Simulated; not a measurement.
Results of a calculation; reference values are marked as such.
Q: The meitnerium ion Mt37+ is in [Xe] 4f14 5d(3/2: 4, 5/2: 0). Code: a radial shooting solver on a logarithmic mesh with Libxc functionals. Model: Dirac Kohn-Sham, PBE, spin-unpolarised, spherical densities, finite nucleus; Fermi nuclear charge, rms radius of each element as measured or else 0.836 A^(1/3) + 0.57 fm. Sub-shells are occupied by j as written (lower j first in brackets). One electron is removed from 5d3/2, 5s1/2, 5p3/2, 5p1/2 in turn, with full relaxation. Which removal costs least, and what does each cost?

A: 5d3/2 1313.2 eV; 5p3/2 1469.6 eV; 5p1/2 1681.0 eV; 5s1/2 1783.4 eV. The 5d3/2 electron leaves first.

Cost: 5 timed runs behind this needed 0.16 to 0.18 s of wall time each (median 0.17 s), on one thread (processor not recorded).
